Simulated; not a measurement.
Reactions of BCl$_{2}$F$_{3}$Si, SMILES `F[Si](F)(F)B(Cl)Cl`.

Gas-phase electronic energies from the program, PBE0-D4/def2-TZVP geometries. CBS: MP2 limit from def2 TZ/QZ plus the TZ coupled-cluster correction, frozen cores. This one scheme is used for every species. Each species was taken in one conformer, which may not be the lowest.

```
                                                  reaction  CCSD(T)/CBS(def2) (kJ/mol)
        `F[Si](F)(F)B(Cl)Cl` + H₂ → `F[Si](F)(F)BCl` + HCl                          69
`F[Si](F)(F)B(Cl)Cl` + `CCO` → `CCOB(Cl)Cl` + `F[SiH](F)F`                        -167
    `F[Si](F)(F)B(Cl)Cl` + H–F → `FB(Cl)Cl` + `F[SiH](F)F`                        -154
     `F[Si](F)(F)B(Cl)Cl` + H–F → `F[Si](F)(F)F` + `ClBCl`                        -172
              `F[Si](F)(F)B(Cl)Cl` → `FB(Cl)Cl` + `F[Si]F`                           ?
```

Q: Fill in the missing values. (Estimate.)

A: the program gave: `F[Si](F)(F)B(Cl)Cl` → `FB(Cl)Cl` + `F[Si]F`: +147.2 kJ/mol.

Largest T1 diagnostic: 0.015, for `F[Si]F`.

Wall times of runs on species here: PBE0-D4/def2-TZVP vibrational analysis (11 runs), 0.15 s to 3.4 min each. They ran on 2 to 4 threads of various AMD EPYC and Arm Neoverse processors (where recorded). Some shared hosts; development build.
